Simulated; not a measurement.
Reactions of C2H8BNS (`CN(C)BS`).

Gas-phase electronic energies from the program, PBE0-D4/def2-TZVP geometries. CCSD(T)/CBS is the MP2 limit (def2-TZVPP, def2-QZVPP) plus CCSD(T) − MP2 in def2-TZVPP, frozen cores. This one scheme is used for every species. No spin–orbit coupling; open shells (•) take unrestricted orbitals. Each species was taken in one conformer, which may not be the lowest.

Task: Order these by ΔE at CCSD(T)/CBS, lowest first. (Estimate.)
A. `CN(C)BS` → `[CH2]` (triplet) + `CNBS`
B. `CN(C)BS` + `CBN` → `NBS` + `CBN(C)C`
C. `CN(C)BS` + CH₄ → `CBN(C)C` + H₂S
D. `CN(C)BS` + `N[SiH](O)F` → `O[SiH](F)NBS` + `CNC`
E. `CN(C)BS` → `BS` + `C=NC`
F. `CN(C)BS` + `CC(C)S` → `CSC(C)C` + `CNBS`
G. `CN(C)BS` + `CO[SiH3]` → `COBS` + `CN(C)[SiH3]`
H. `CN(C)BS` → `[BH]S`• + `C[N]C`•

Result: F (-19.3 kJ/mol), B (-0.7 kJ/mol), D (+17.4 kJ/mol), G (+40.7 kJ/mol), C (+68.1 kJ/mol), E (+232.0 kJ/mol), A (+409.2 kJ/mol), H (+536.9 kJ/mol).

Largest T1 diagnostic: 0.018, for `[BH]S`•.

Wall-clock times of runs on species here: PBE0-D4/def2-TZVP vibrational analysis (20 runs), 1.7 s to 4.4 min each. They ran on 2 to 4 threads of various AMD EPYC, Arm Neoverse and Intel Xeon processors (where recorded), plus one NVIDIA H100 GPU for one of the runs. Some shared hosts and GPUs; development build.
